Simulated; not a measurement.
Isolated molecules relaxed with PBE0-D4/def2-TZVP; ΔE leaves out vibrations. CCSD(T)/CBS is the MP2 limit (def2-TZVPP, def2-QZVPP) plus CCSD(T) − MP2 in def2-TZVPP, frozen cores. def2 core potentials past Kr. For Sn outer-core shells are correlated without core-valence functions, which leaves a few kJ/mol of doubt a bond. One conformer a species, not always the lowest.

`[CH3][SnH2][SiH2]F` + `CSSS` → `C[S][SnH2][CH3]` + `F[SiH2]SS`  (formal exchange of groups at the Sn–Si bond)

`[CH3][SnH2][SiH2]F`:

Z-matrix (Å, degrees):
```
C
Sn 1 2.144
H 1 1.090 2 109.7
H 1 1.090 2 109.8 3 -120.0
H 1 1.090 2 109.9 3 120.0
Si 2 2.570 1 110.8 3 178.9
H 2 1.713 1 109.4 3 -60.9
H 2 1.711 1 109.5 3 57.1
F 6 1.610 2 108.9 1 -57.7
H 6 1.487 2 112.8 1 -177.0
H 6 1.488 2 111.7 1 60.5
```

`CSSS`:

Cartesian coordinates in Å:
```
C -0.434 -0.860 1.094
S 0.683 0.543 0.921
S -0.181 1.627 -0.562
S 0.334 0.760 -2.354
H -1.443 -0.523 1.329
H -0.048 -1.461 1.920
H -0.431 -1.459 0.184
H 1.520 1.372 -2.532
```

`C[S][SnH2][CH3]`:

Z-matrix (Å, degrees):
```
C
S 1 1.817
H 1 1.090 2 111.7
H 1 1.091 2 111.5 3 123.3
H 1 1.090 2 106.7 3 -118.3
Sn 2 2.401 1 99.5 3 -63.8
C 6 2.139 2 109.4 1 63.9
H 6 1.714 2 107.9 1 -55.9
H 6 1.707 2 105.9 1 -175.1
H 7 1.090 6 109.5 2 58.0
H 7 1.091 6 110.0 2 178.2
H 7 1.090 6 109.9 2 -61.9
```

`F[SiH2]SS`:

Z-matrix (Å, degrees):
```
Si
S 1 2.134
F 1 1.599 2 108.3
H 1 1.480 2 109.6 3 117.8
H 1 1.477 2 110.0 3 -118.2
S 2 2.068 1 87.9 3 179.1
H 6 1.347 2 98.2 1 90.1
```

```csv
level,ΔE (kJ/mol)
CCSD(T)/def2-TZVPP,-116.3
CCSD/CBS(def2),-115.8
```

**Question.** What does CCSD(T)/CBS give? (Best estimate.)

**Answer.** The calculation gave: -114.4 kJ/mol. The listed levels differ from it by -1.9, -1.4 kJ/mol.

Largest T1 diagnostic among the species: 0.014.

From PBE to PBE0 (25 % exact exchange), in def2-TZVPP and without D4, ΔE moves by −12.5 kJ/mol.

CCSD(T)/CBS has its own doubt, a few kJ/mol and more with outer-core shells, so smaller differences from it don't rank the levels.

Wall times of runs on species here (7 to 12 atoms): PBE0-D4/def2-TZVPP single point (4 runs), 2.2 to 4.5 s each; MP2/def2-QZVPP single point (4 runs), 18 to 23 s each; PBE0-D4/def2-TZVP relaxation (4 runs), 16 to 34 s each; CCSD(T)/def2-TZVPP single point (4 runs), 55 s to 3.8 min each; PBE0-D4/def2-TZVP vibrational analysis (3 runs), 87 s to 2.3 min each. They ran on 2 to 4 threads of various Arm Neoverse and Intel Xeon processors (where recorded). Some hosts were shared with other jobs. The program was a development build.
